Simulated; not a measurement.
Results of a calculation; reference values are marked as such.
Re XV, configuration [Kr] 4d9 4f14 5s2 (not the ground configuration).

Level of theory: non-relativistic Kohn-Sham, PBE, spin-polarised, spherical densities, point nucleus; open shells are filled with parallel spins first (spin-orbit coupling, left out, can overturn this in heavy ions); relativity is left out, which matters for an element this heavy (a radial shooting solver on a logarithmic mesh with Libxc functionals).

Energy parts (eV):
| part | energy |
|---|---|
| total | -427652.33 |
| kinetic | 427556.23 |
| electron-nucleus | -1001069.42 |
| Hartree | 154114.98 |
| exchange-correlation | -8254.11 |

Orbitals (lengths in bohr, moments of r in powers of bohr; <r^-3> diverges for s and p1/2):
| orbital | occ. | eigenvalue (eV) | <r^2> | <r> | <r^-3> |
|---|---|---|---|---|---|
| 1s up | 1 | -65857.57 | 0.0005450 | 0.02020 | - |
| 1s down | 1 | -65857.55 | 0.0005450 | 0.02020 | - |
| 2s up | 1 | -11100.04 | 0.008517 | 0.08525 | - |
| 2s down | 1 | -11099.22 | 0.008517 | 0.08525 | - |
| 2p up | 3 | -10659.31 | 0.006294 | 0.07209 | 14810 |
| 2p down | 3 | -10658.68 | 0.006294 | 0.07209 | 14810 |
| 3s up | 1 | -2761.894 | 0.05322 | 0.2162 | - |
| 3s down | 1 | -2761.545 | 0.05321 | 0.2161 | - |
| 3p up | 3 | -2556.851 | 0.04916 | 0.2063 | 3182 |
| 3p down | 3 | -2556.479 | 0.04915 | 0.2062 | 3182 |
| 3d up | 5 | -2175.059 | 0.03813 | 0.1806 | 562.9 |
| 3d down | 5 | -2174.457 | 0.03813 | 0.1806 | 562.9 |
| 4s up | 1 | -777.8508 | 0.2575 | 0.4782 | - |
| 4s down | 1 | -776.4443 | 0.2576 | 0.4784 | - |
| 4p up | 3 | -691.1920 | 0.2653 | 0.4837 | 739.4 |
| 4p down | 3 | -689.7940 | 0.2656 | 0.4839 | 738.6 |
| 4d up | 5 | -532.8039 | 0.2821 | 0.4949 | 114.7 |
| 4d down | 4 | -531.4227 | 0.2826 | 0.4952 | 114.6 |
| 4f up | 7 | -322.8353 | 0.3282 | 0.5246 | 24.02 |
| 4f down | 7 | -321.6802 | 0.3293 | 0.5253 | 24.00 |
| 5s up | 1 | -309.0333 | 1.113 | 1.001 | - |
| 5s down | 1 | -308.6992 | 1.115 | 1.002 | - |

The highest occupied level is 5s down at -308.70 eV. The spin density at the nucleus is -0.0311 e/bohr^3 (1s -0.1148, 2s -0.7931, 3s -0.3989, 4s 0.7683, 5s 0.5075).

Run time: the calculation behind this took 0.14 s (wall time) on one thread (processor not recorded).
